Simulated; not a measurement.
## Nudged elastic band run: BF2HSe

Input:

```yaml
crystal:
  periodic: [false, false, false]
  atoms:
    - { symbol: F, position_ang: [0.972911, -1.479065, 0.601364] }
    - { symbol: B, position_ang: [0.10609, -0.541617, 0.264253] }
    - { symbol: F, position_ang: [-1.155389, -0.695994, 0.622223] }
    - { symbol: Se, position_ang: [0.731266, 1.010873, -0.739205] }
    - { symbol: H, position_ang: [-0.605078, 1.632003, -0.790036] }
basis:
  gaussian: { orbitals: def2-SVP }
hamiltonian:
  xc: b3lyp
neb:
  order_check: false
  images: 5
  f_tol: 0.05
  max_iterations: 60
  final_atoms:
    - { symbol: F, position_ang: [1.03180816, -1.03835722, 0.34714747] }
    - { symbol: B, position_ang: [-0.1720109, -0.49775156, 0.29942102] }
    - { symbol: F, position_ang: [-1.17202026, -1.14357705, 0.8702651] }
    - { symbol: Se, position_ang: [-0.52253588, 1.20977873, -0.57893791] }
    - { symbol: H, position_ang: [0.88455887, 1.3961071, -0.97929668] }
  initial_path:
    images:
      - { positions_ang: [[0.972911, -1.479065, 0.601364], [0.10609, -0.541617, 0.264253], [-1.155389, -0.695994, 0.622223], [0.731266, 1.010873, -0.739205], [-0.605078, 1.632003, -0.790036]] }
      - { positions_ang: [[1.0153338, -1.518361, 0.62314655], [0.10867341, -0.54228046, 0.25878622], [-1.20131292, -0.68424362, 0.621083], [0.75453816, 1.02868803, -0.76392541], [-0.62743245, 1.64239706, -0.78049137]] }
      - { positions_ang: [[1.05775659, -1.55765701, 0.64492911], [0.11125681, -0.54294393, 0.25331944], [-1.24723683, -0.67249325, 0.61994301], [0.77781033, 1.04650306, -0.78864581], [-0.6497869, 1.65279112, -0.77094674]] }
      - { positions_ang: [[1.10017939, -1.59695301, 0.66671166], [0.11384022, -0.54360739, 0.24785266], [-1.29316075, -0.66074287, 0.61880301], [0.80108249, 1.06431809, -0.81336622], [-0.67214135, 1.66318518, -0.76140211]] }
      - { positions_ang: [[1.07738898, -1.41075441, 0.56019026], [0.01855651, -0.52832211, 0.26504211], [-1.25278058, -0.8216876, 0.70262371], [0.35987637, 1.11280497, -0.73522345], [-0.15324127, 1.57415915, -0.83403364]] }
      - { positions_ang: [[1.05459857, -1.22455582, 0.45366887], [-0.07672719, -0.51303683, 0.28223157], [-1.21240042, -0.98263232, 0.78644441], [-0.08132976, 1.16129185, -0.65708068], [0.3656588, 1.48513313, -0.90666516]] }
      - { positions_ang: [[1.03180816, -1.03835722, 0.34714747], [-0.1720109, -0.49775156, 0.29942102], [-1.17202026, -1.14357705, 0.8702651], [-0.52253588, 1.20977873, -0.57893791], [0.88455887, 1.3961071, -0.97929668]] }
```

Launched with:

```bash
$ dft run input.yaml --threads 1 --pin off --max-ram 2048MiB --backend cpu --events-out ev --progress --plain --runs-dir out
```

Output, in part (warnings, iteration lines, the closing report on the highest movable image, with atoms numbered from 0):

```
NEB end point (image 0): max|allowed force component| = 1.225e-2 eV/Å (the criterion of neb.relax_end_points is 1.000e-2)
NEB end point (image 6): max|allowed force component| = 6.983e-3 eV/Å (the criterion of neb.relax_end_points is 1.000e-2)
NEB iter   1: max|band force component| = 1.640e2 eV/Å  barrier→ = 50.7339 eV  barrier← = 50.7339 eV  Δτ_max = 0.2000 Å  (180 SCF iters)
NEB iter   2: max|band force component| = 1.200e2 eV/Å  barrier→ = 31.5323 eV  barrier← = 31.5323 eV  Δτ_max = 0.2000 Å  (153 SCF iters)
NEB iter   3: max|band force component| = 6.183e1 eV/Å  barrier→ = 15.9812 eV  barrier← = 15.9812 eV  Δτ_max = 0.1960 Å  (156 SCF iters)
NEB iter   4: max|band force component| = 2.828e1 eV/Å  barrier→ = 7.1797 eV  barrier← = 7.1797 eV  Δτ_max = 0.1945 Å  (160 SCF iters)
NEB iter   5: max|band force component| = 1.210e1 eV/Å  barrier→ = 4.1845 eV  barrier← = 4.1845 eV  Δτ_max = 0.1958 Å  (164 SCF iters)
NEB iter   6: max|band force component| = 5.287e0 eV/Å  barrier→ = 3.1438 eV  barrier← = 3.1438 eV  Δτ_max = 0.1937 Å  (160 SCF iters)
NEB iter   7: max|band force component| = 1.522e1 eV/Å  barrier→ = 5.0638 eV  barrier← = 5.0638 eV  Δτ_max = 0.0998 Å  (158 SCF iters)
NEB iter   8: max|band force component| = 6.599e0 eV/Å  barrier→ = 3.0150 eV  barrier← = 3.0150 eV  Δτ_max = 0.1935 Å  (151 SCF iters)
NEB iter   9: max|band force component| = 3.759e0 eV/Å  barrier→ = 2.5013 eV  barrier← = 2.5013 eV  Δτ_max = 0.2000 Å  (156 SCF iters)
NEB iter  10: max|band force component| = 2.030e0 eV/Å  barrier→ = 1.4363 eV  barrier← = 1.4363 eV  Δτ_max = 0.2000 Å  (150 SCF iters)
NEB iter  11: max|band force component| = 1.896e0 eV/Å  barrier→ = 0.9397 eV  barrier← = 0.9397 eV  Δτ_max = 0.1023 Å  (149 SCF iters)
NEB iter  12: max|band force component| = 1.516e0 eV/Å  barrier→ = 0.7487 eV  barrier← = 0.7487 eV  Δτ_max = 0.1039 Å  (143 SCF iters)
NEB iter  13: max|band force component| = 1.544e0 eV/Å  barrier→ = 0.6789 eV  barrier← = 0.6789 eV  Δτ_max = 0.0507 Å  (142 SCF iters)
NEB iter  14: max|band force component| = 7.217e-1 eV/Å  barrier→ = 0.5581 eV  barrier← = 0.5581 eV  Δτ_max = 0.1012 Å  (143 SCF iters)
NEB iter  15: max|band force component| = 3.874e-1 eV/Å  barrier→ = 0.4644 eV  barrier← = 0.4644 eV  CI = image 3  Δτ_max = 0.1008 Å  (143 SCF iters)
NEB iter  16: max|band force component| = 3.807e-1 eV/Å  barrier→ = 0.4230 eV  barrier← = 0.4231 eV  CI = image 3  Δτ_max = 0.0501 Å  (140 SCF iters)
NEB iter  17: max|band force component| = 2.231e-1 eV/Å  barrier→ = 0.4133 eV  barrier← = 0.4134 eV  CI = image 3  Δτ_max = 0.0501 Å  (141 SCF iters)
NEB iter  18: max|band force component| = 1.328e-1 eV/Å  barrier→ = 0.4095 eV  barrier← = 0.4095 eV  CI = image 3  Δτ_max = 0.0162 Å  (148 SCF iters)
NEB iter  19: max|band force component| = 1.022e-1 eV/Å  barrier→ = 0.4093 eV  barrier← = 0.4093 eV  CI = image 3  Δτ_max = 0.0095 Å  (150 SCF iters)
NEB iter  20: max|band force component| = 4.598e-2 eV/Å  barrier→ = 0.4088 eV  barrier← = 0.4089 eV  CI = image 3  Δτ_max = 0.0000 Å  (265 SCF iters)
Total energy: -71467.71804615 eV, -2626.3901956367 hartree
Atom 0 at     1.111159    -1.048802     0.722094 Å, force     0.027714     0.007071    -0.003482 eV/Å
Atom 1 at    -0.008573    -0.565436     0.229144 Å, force     0.006044    -0.016813     0.000975 eV/Å
Atom 2 at    -1.127132    -0.948213     0.805966 Å, force    -0.028173     0.013072    -0.011516 eV/Å
Atom 3 at    -0.009304     0.663729    -1.352448 Å, force    -0.009729    -0.025257     0.002968 eV/Å
Atom 4 at     0.083649     1.824922    -0.446156 Å, force     0.004144     0.021927     0.011055 eV/Å
Dipole moment:     0.007924     0.140982     0.031086 e Å
```

The run converged. A vibrational analysis at the climbing image gives one clearly imaginary mode, 341i cm⁻¹: a first-order saddle point.

Final band (atoms are numbered from 1 in the order of the input):

| image | path coordinate (Å) | energy (eV) | dihedral F1–B2–Se4–H5 (°) |
| --- | --- | --- | --- |
| 0 | 0.00 | 0.00 | -180 |
| 1 | 0.46 | 0.11 | -150 |
| 2 | 0.92 | 0.31 | -120 |
| 3 | 1.38 | 0.41 | -90 |
| 4 | 1.84 | 0.31 | -61 |
| 5 | 2.30 | 0.10 | -31 |
| 6 | 2.76 | 0.00 | 0 |

Time of the run: 4.8 min on 1 thread of Arm Neoverse V2, with other jobs on the host, peak memory 0.17 GiB.
